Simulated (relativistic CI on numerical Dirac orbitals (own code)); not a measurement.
# What each ingredient does to the levels of Bh XXXIII

Base calculation: Dirac-Coulomb-Breit CI, separate exchange-only KLI orbitals for each configuration, a model potential for QED, unscaled Slater integrals.

CI space (outside the closed core [Kr] 4d10): 4f14.5s2.5p6.5d7, 4f14.5s2.5p6.5d6.5f, 4f14.5s2.5p5.5d8, 4f14.5s2.5p6.5d6.6s, 4f14.5s2.5p6.5d6.5g, 4f14.5s2.5p5.5d7.5f, 4f14.5s.5p6.5d8, 4f14.5s2.5p6.5d5.5f.6s, 4f14.5s2.5p6.5d6.6p, 4f14.5s2.5p5.5d7.5g, 4f14.5s.5p6.5d7.5f, 4f14.5s2.5p6.5d5.6s.6p, 4f14.5s2.5p6.5d6.6d, 4f14.5s2.5p5.5d7.6s, 4f14.5s2.5p6.5d6.7s, 4f14.5s.5p6.5d7.6s, 4f13.5s2.5p6.5d8, 4f14.5s2.5p6.5d5.6s2, 4f14.5s2.5p6.5d4.5f.6s2, 4f14.5s2.5p6.5d4.5g.6s2, 4f14.5s2.5p5.5d5.5f.6s2, 4f14.5p6.5d9, 4f14.5p5.5d10, 4f14.5p5.5d9.5f. Double excitations out of closed p, d and f shells are left out; levels of such configurations are missing from the list, as are those of other unlisted configurations, and high levels can miss mixing partners. These lack a partner that the ground configuration has and come out too high: 4f14.5s2.5p5.5d7.5g, 4f14.5s2.5p5.5d7.6s, 4f13.5s2.5p6.5d8.

Variants: (1) configuration mixing switched off. Shifts of the energy above 4f14.5s2.5p6.5d7 4F_9/2, in cm⁻¹, for the lowest level and the first level of each name with at least 55 % of one term (blank where a level changes its place among those of its configuration and J or its character, or is not in the variant):

```json
{"Level": "4f14.5s2.5p6.5d7 4F_9/2", "Base": "0", "Δ(1)": "0"}
{"Level": "4f14.5s2.5p6.5d7 4F_7/2", "Base": "220128", "Δ(1)": "-1995"}
{"Level": "4f14.5s2.5p6.5d7 4P_5/2", "Base": "248482", "Δ(1)": "-723"}
{"Level": "4f14.5s2.5p6.5d7 2H_11/2", "Base": "258325", "Δ(1)": "+1151"}
{"Level": "4f14.5s2.5p6.5d7 2F_7/2", "Base": "275362", "Δ(1)": "+357"}
{"Level": "4f14.5s2.5p6.5d7 2F_5/2", "Base": "283538", "Δ(1)": "+759"}
{"Level": "4f14.5s2.5p6.5d7 2D_3/2", "Base": "333979", "Δ(1)": "-3087"}
{"Level": "4f14.5s2.5p6.5d7 4F_5/2", "Base": "460089", "Δ(1)": "-4199"}
{"Level": "4f14.5s2.5p6.5d7 2H_9/2", "Base": "482803", "Δ(1)": "-1670"}
{"Level": "4f14.5s2.5p5.5d8 4G°_11/2", "Base": "1439081", "Δ(1)": "-2918"}
```

At this charge energies of transitions that change n are usually good to better than 1 %, and those within a shell (Δn = 0) to a few per cent. Terms inside the open d or f shell come out 10 to 20 % too wide with unscaled integrals.

Ionisation energy from the two ground configurations alone: base 1048.76 eV. The NIST ASD value (theoretical) is 1049 eV.

LS names give the leading component of a level, which can be under half, so a name can repeat, a term be missing and a line seem to break the LS rules.

Time and hardware: of two timed runs behind this, the shorter took 20 s of wall time and the longer 21 s, on one thread of Arm Neoverse N1. The hosts were shared, so the times are rough.
